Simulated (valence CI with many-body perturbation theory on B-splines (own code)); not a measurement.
## E1 line list for Ra⁵⁶⁺

Computed by valence CI with perturbative core correlation (CI+MBPT): four valence electrons over a frozen Dirac-Fock core [Ar] 3d10, a basis of 11 s, 11 p, 9 d, 7 f, 5 g, 2 h, 1 i functions for each j, with the one-electron correlation potential Σ1 (screened to all orders), the two-electron term Σ2, the three-electron term Σ3, Breit, model QED; selected single and double excitations, second order for the rest (own B-spline code, finite nucleus).

The last digits are not significant, and no measured levels were compared; by estimate large intervals hold to a few tenths of a per cent, small ones and those within an open d or f shell to about a per cent.

Lines 51 to 100 of 257 in falling wavelength, among levels below 919.70 eV, chosen from the strongest by gf and those to the six lowest levels. Wavelengths and rates use the calculated energies. Electric multipoles are in the length gauge, E1 and E2 with the static RPA response of the core. Weak lines are less certain than strong ones. Lines between different terms over intervals too small for the method are left out, as are lines whose strength nearly cancels. The highest levels of a list are the least certain.

Levels are named by their leading jj configuration (3d3/2^4 stands for four electrons in 3d with j = 3/2), which in mixed levels can hold well under half, so a name can repeat and another be missing. Letters in brackets count levels of one name in rising energy.

| λ vac (nm) | Upper | Lower | A (s⁻¹) | S (a.u.) with core polarisation | S without |
| --- | --- | --- | --- | --- | --- |
| 8.186 | (4s 4p1/2 4p3/2 4d5/2) J=3 [c] | (4s^2 4p3/2 4d5/2) J=4 | 4.09e+10 | 7.76e-02 | 8.19e-02 |
| 8.169 | (4s 4p1/2 4p3/2 4d3/2) J=1 [d] | (4s^2 4p3/2 4d3/2) J=2 | 2.91e+10 | 2.35e-02 | 2.47e-02 |
| 8.143 | (4s 4p1/2 4p3/2^2) J=1 [b] | (4s^2 4p3/2^2) J=2 | 2.94e+10 | 2.35e-02 | 2.48e-02 |
| 8.115 | (4p1/2^2 4p3/2^2) J=2 | (4s 4p1/2 4p3/2^2) J=3 | 8.65e+10 | 1.14e-01 | 1.20e-01 |
| 8.089 | (4s 4p1/2^2 4p3/2) J=1 | (4s^2 4p1/2 4p3/2) J=1 | 1.88e+10 | 1.47e-02 | 1.55e-02 |
| 8.086 | (4s 4p1/2 4p3/2 4d5/2) J=4 [c] | (4s^2 4p3/2 4d5/2) J=4 | 1.92e+10 | 4.52e-02 | 4.76e-02 |
| 8.035 | (4s 4p1/2 4p3/2 4d3/2) J=2 [d] | (4s^2 4p3/2 4d3/2) J=3 | 4.92e+10 | 6.29e-02 | 6.64e-02 |
| 7.545 | (4p1/2^2 4p3/2^2) J=2 | (4s 4p1/2 4p3/2^2) J=2 [a] | 2.61e+10 | 2.77e-02 | 2.92e-02 |
| 6.659 | (4s 4p1/2^2 4d3/2) J=1 | (4s 4p1/2^2 4p3/2) J=1 | 3.90e+10 | 1.71e-02 | 1.79e-02 |
| 6.603 | (4s 4p1/2 4p3/2 4d3/2) J=2 [a] | (4s 4p1/2 4p3/2^2) J=3 | 2.85e+10 | 2.03e-02 | 2.13e-02 |
| 6.486 | (4s 4p1/2^2 4d3/2) J=2 | (4s 4p1/2^2 4p3/2) J=1 | 4.57e+09 | 3.07e-03 | 3.24e-03 |
| 6.476 | (4s 4p1/2 4p3/2 4d3/2) J=3 [a] | (4s 4p1/2 4p3/2^2) J=3 | 1.44e+10 | 1.35e-02 | 1.42e-02 |
| 6.453 | (4s 4p1/2 4p3/2 4d3/2) J=2 [b] | (4s 4p1/2 4p3/2^2) J=2 [b] | 3.07e+10 | 2.04e-02 | 2.14e-02 |
| 6.331 | (4s 4p1/2^2 4d5/2) J=3 | (4s^2 4p1/2 4d3/2) J=2 | 5.38e+07 | 4.72e-05 | 4.92e-05 |
| 6.268 | (4s^2 4p1/2 4d3/2) J=2 | (4s^2 4p1/2 4p3/2) J=2 | 3.10e+10 | 1.88e-02 | 1.97e-02 |
| 6.100 | (4s^2 4p1/2 4d3/2) J=2 | (4s^2 4p1/2 4p3/2) J=1 | 2.26e+09 | 1.26e-03 | 1.32e-03 |
| 6.054 | (4s 4p1/2^2 4d3/2) J=1 | (4s 4p1/2^2 4p3/2) J=2 | 1.18e+10 | 3.88e-03 | 4.07e-03 |
| 6.015 | (4s 4p1/2^2 4d5/2) J=2 | (4s^2 4p1/2 4d3/2) J=2 | 1.91e+09 | 1.03e-03 | 1.08e-03 |
| 5.910 | (4s 4p1/2^2 4d3/2) J=2 | (4s 4p1/2^2 4p3/2) J=2 | 4.66e+10 | 2.37e-02 | 2.49e-02 |
| 5.580 | (4s^2 4p1/2 4d3/2) J=1 | (4s^2 4p1/2 4p3/2) J=2 | 1.44e+07 | 3.70e-06 | 4.62e-06 |
| 5.489 | (4s 4p1/2^2 4f5/2) J=3 | (4s 4p1/2^2 4d5/2) J=3 | 2.20e+10 | 1.26e-02 | 1.31e-02 |
| 5.447 | (4s^2 4p1/2 4d3/2) J=1 | (4s^2 4p1/2 4p3/2) J=1 | 2.41e+10 | 5.76e-03 | 6.02e-03 |
| 5.261 | (4s 4p1/2^2 4f7/2) J=3 | (4s 4p1/2^2 4d5/2) J=2 | 2.84e+11 | 1.43e-01 | 1.49e-01 |
| 5.198 | (4s^2 4p1/2 4f7/2) J=3 | (4s^2 4p1/2 4d5/2) J=3 | 2.85e+10 | 1.38e-02 | 1.44e-02 |
| 5.191 | (4s^2 4p1/2 4f7/2) J=4 | (4s^2 4p1/2 4d5/2) J=3 | 2.82e+11 | 1.75e-01 | 1.83e-01 |
| 5.172 | (4s^2 4p1/2 4f7/2) J=3 | (4s^2 4p1/2 4d5/2) J=2 | 3.41e+11 | 1.63e-01 | 1.70e-01 |
| 5.131 | (4s 4p1/2^2 4f7/2) J=4 | (4s 4p1/2^2 4d5/2) J=3 | 2.75e+11 | 1.65e-01 | 1.72e-01 |
| 5.116 | (4s 4p1/2 4p3/2 4d5/2) J=1 [a] | (4s 4p1/2 4p3/2^2) J=1 [b] | 8.89e+10 | 1.76e-02 | 1.84e-02 |
| 5.041 | (4s 4p1/2^2 4f7/2) J=3 | (4s 4p1/2^2 4d5/2) J=3 | 2.76e+10 | 1.22e-02 | 1.28e-02 |
| 5.015 | (4s 4p1/2 4p3/2 4d5/2) J=2 [b] | (4s 4p1/2 4p3/2^2) J=2 [b] | 1.70e+11 | 5.31e-02 | 5.55e-02 |
| 4.976 | (4s 4p1/2 4p3/2 4d5/2) J=2 [b] | (4s 4p1/2 4p3/2^2) J=1 [a] | 5.59e+10 | 1.70e-02 | 1.78e-02 |
| 4.877 | (4s 4p1/2 4p3/2 4d5/2) J=1 [b] | (4s 4p1/2 4p3/2^2) J=1 [b] | 1.13e+11 | 1.95e-02 | 2.04e-02 |
| 4.845 | (4s 4p1/2 4p3/2 4d5/2) J=1 [a] | (4s 4p1/2 4p3/2^2) J=0 | 1.70e+11 | 2.87e-02 | 3.00e-02 |
| 4.841 | (4s 4p1/2 4p3/2 4d5/2) J=1 [b] | (4s 4p1/2 4p3/2^2) J=2 [b] | 9.74e+10 | 1.64e-02 | 1.71e-02 |
| 4.841 | (4s 4p1/2^2 4d5/2) J=2 | (4s 4p1/2^2 4p3/2) J=1 | 4.39e+11 | 1.23e-01 | 1.29e-01 |
| 4.823 | (4s 4p1/2 4p3/2 4d5/2) J=3 [a] | (4s 4p1/2 4p3/2^2) J=3 | 1.05e+11 | 4.05e-02 | 4.24e-02 |
| 4.797 | (4s^2 4p3/2 4d5/2) J=2 | (4s^2 4p3/2^2) J=2 | 3.93e+11 | 1.07e-01 | 1.12e-01 |
| 4.754 | (4s^2 4p1/2 4d5/2) J=2 | (4s^2 4p1/2 4p3/2) J=2 | 8.73e+10 | 2.31e-02 | 2.43e-02 |
| 4.743 | (4s 4p1/2 4p3/2 4d5/2) J=2 [a] | (4s 4p1/2 4p3/2^2) J=2 [a] | 4.03e+11 | 1.06e-01 | 1.11e-01 |
| 4.735 | (4s 4p1/2 4p3/2 4d5/2) J=1 [c] | (4s 4p1/2 4p3/2^2) J=1 [b] | 9.25e+10 | 1.45e-02 | 1.52e-02 |
| 4.732 | (4s^2 4p1/2 4d5/2) J=3 | (4s^2 4p1/2 4p3/2) J=2 | 5.27e+11 | 1.93e-01 | 2.02e-01 |
| 4.720 | (4s 4p1/2 4p3/2 4d5/2) J=0 | (4s 4p1/2 4p3/2^2) J=1 [b] | 6.58e+11 | 3.41e-02 | 3.58e-02 |
| 4.719 | (4s 4p1/2 4p3/2 4d5/2) J=3 [b] | (4s 4p1/2 4p3/2^2) J=3 | 3.31e+11 | 1.20e-01 | 1.26e-01 |
| 4.707 | (4s 4p1/2 4p3/2 4d5/2) J=2 [c] | (4s 4p1/2 4p3/2^2) J=1 [b] | 9.81e+10 | 2.52e-02 | 2.64e-02 |
| 4.688 | (4s 4p1/2^2 4d5/2) J=3 | (4s 4p1/2^2 4p3/2) J=2 | 5.22e+11 | 1.86e-01 | 1.94e-01 |
| 4.674 | (4s 4p1/2 4p3/2 4d5/2) J=2 [c] | (4s 4p1/2 4p3/2^2) J=2 [b] | 1.31e+11 | 3.30e-02 | 3.46e-02 |
| 4.668 | (4s 4p1/2 4p3/2 4d5/2) J=1 [c] | (4s 4p1/2 4p3/2^2) J=1 [a] | 6.49e+11 | 9.78e-02 | 1.02e-01 |
| 4.666 | (4s 4p1/2 4p3/2 4d5/2) J=4 [b] | (4s 4p1/2 4p3/2^2) J=3 | 3.86e+11 | 1.74e-01 | 1.82e-01 |
| 4.659 | (4s^2 4p1/2 4f5/2) J=2 | (4s^2 4p1/2 4d3/2) J=1 | 2.72e+11 | 6.80e-02 | 7.10e-02 |
| 4.656 | (4s^2 4p1/2 4d5/2) J=2 | (4s^2 4p1/2 4p3/2) J=1 | 6.30e+11 | 1.57e-01 | 1.64e-01 |

Cost: the calculation behind this took 6.2 min of wall time on one thread of Intel Xeon Platinum 8259CL (Skylake/Cascade Lake). The host was shared with other jobs.
